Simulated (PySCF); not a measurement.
PySCF was given this input:
```python
from pyscf import gto, scf, dft

mol = gto.Mole()
mol.atom = '''
    C     1.16462032    0.49450601    0.01295376
    C     0.05101631   -0.49634506   -0.14504533
    N    -1.22392597   -0.02923642    0.12425339
    H     2.12232609    0.03717846   -0.21925933
    H     1.02729538    1.35887726   -0.64090065
    H     1.20823305    0.88895655    1.03080842
    H     0.25043837   -1.41179642    0.46113189
    H     0.07477930   -0.95558498   -1.16180745
    H    -2.03205693   -0.63143980    0.04244100
    H    -1.37735325    0.92949821    0.41036181
'''
mol.basis = '6-31g*'
mol.charge = 1
mol.spin = 1
mol.verbose = 5
mol.build()

mf = dft.UKS(mol)
mf.xc = 'pw6b95'
mf.kernel()
```

**Question.** What does this run give for the nuclear repulsion energy, Mulliken (on the basis functions themselves) charges in atom order, number of basis functions, HOMO energy, <S^2>, total energy?

**Answer.** 
nuclear repulsion energy: 84.0183 Eh
Mulliken (on the basis functions themselves) charges in atom order: C1 -0.53, C2 -0.24, N3 -0.45, H4 0.25, H5 0.23, H6 0.23, H7 0.31, H8 0.31, H9 0.45, H10 0.45
number of basis functions: 56
HOMO energy: -15.10 eV
<S^2>: 0.754
total energy: -135.0111 Eh

These values belong to the state on which the SCF converged, which isn't shown to be the lowest.
